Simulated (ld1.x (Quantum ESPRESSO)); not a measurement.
## How hard is this Ni ultrasoft potential?

Ni (Z = 28), ultrasoft, made with ld1.x (Quantum ESPRESSO) 7.5 (PBE, scalar-relativistic). Core [Ne] 3s2, reference 3p6 3d8 4s0.5 4p0 (charge +1.5). Waves: 4s (bound): rcut 1.75, rcutus 2.30 bohr; 4s channel at 1.25 Ry: rcut 1.75, rcutus 2.30 bohr; 3p (bound): rcut 1.05, rcutus 1.15 bohr; 4p (bound, empty): rcut 1.05, rcutus 1.15 bohr; 3d (bound): rcut 1.15, rcutus 1.35 bohr; 3d channel at 2 Ry: rcut 1.15, rcutus 1.35 bohr. Local part: all-electron potential smoothed inside 2.05 bohr (lloc = -2). Core correction: a·sin(br)/r model core inside 1.15 bohr. Augmentation charge: PSQ, radius 0.90 bohr.

The pseudo-atom Hamiltonian at the reference potential is diagonalised in spherical Bessel functions j_l(qr) that vanish at 20 bohr, with q² up to the cutoff. All-electron valence levels (Ry): 4s -1.2729, 3p -6.2943, 4p -0.8242, 3d -1.6897.

Question: How do the lowest levels (Ry) of each channel move with the cutoff, and are there ghosts?

Answer:

| cutoff (Ry) | s #1 | p #1 | p #2 | p #3 | d #1 | d #2 | f #1 | Σ f·Δε (mRy) |
| --- | --- | --- | --- | --- | --- | --- | --- | --- |
| 8 | -1.2727 | -3.2000 | -0.5753 | -0.2288 | -0.5152 | -0.2140 | -0.1541 | 27962.2 |
| 12 | -1.2728 | -4.3387 | -0.6469 | -0.2478 | -0.7261 | -0.2641 | -0.1541 | 19442.8 |
| 18 | -1.2728 | -5.3583 | -0.7020 | -0.2624 | -1.1698 | -0.3121 | -0.1541 | 9775.5 |
| 30 | -1.2729 | -6.0831 | -0.7492 | -0.2749 | -1.5612 | -0.3341 | -0.1541 | 2295.8 |
| 40 | -1.2729 | -6.2319 | -0.7710 | -0.2808 | -1.6630 | -0.3402 | -0.1541 | 588.6 |
| 50 | -1.2729 | -6.2825 | -0.7921 | -0.2866 | -1.6849 | -0.3432 | -0.1541 | 109.3 |
| 60 | -1.2729 | -6.2921 | -0.8071 | -0.2907 | -1.6886 | -0.3454 | -0.1541 | 22.5 |
| 80 | -1.2729 | -6.2932 | -0.8223 | -0.2950 | -1.6890 | -0.3481 | -0.1541 | 12.1 |
| 110 | -1.2729 | -6.2942 | -0.8240 | -0.2954 | -1.6896 | -0.3485 | -0.1541 | 1.6 |
| 140 | -1.2729 | -6.2942 | -0.8241 | -0.2955 | -1.6896 | -0.3485 | -0.1541 | 1.0 |
| 180 | -1.2729 | -6.2943 | -0.8242 | -0.2955 | -1.6897 | -0.3485 | -0.1541 | 0.3 |
| 400 | -1.2729 | -6.2943 | -0.8242 | -0.2955 | -1.6897 | -0.3485 | -0.1541 | 0.0 |

Result: no extra level below or beside the all-electron valence levels (s, p, d, f tested); 10 mRy is reached at 90 Ry and 1 mRy at 140 Ry.

Test run stopped at test 4 of 7 (negative rho).

Run time: the calculation behind this took 2.1 s of wall time on one thread (processor not recorded).
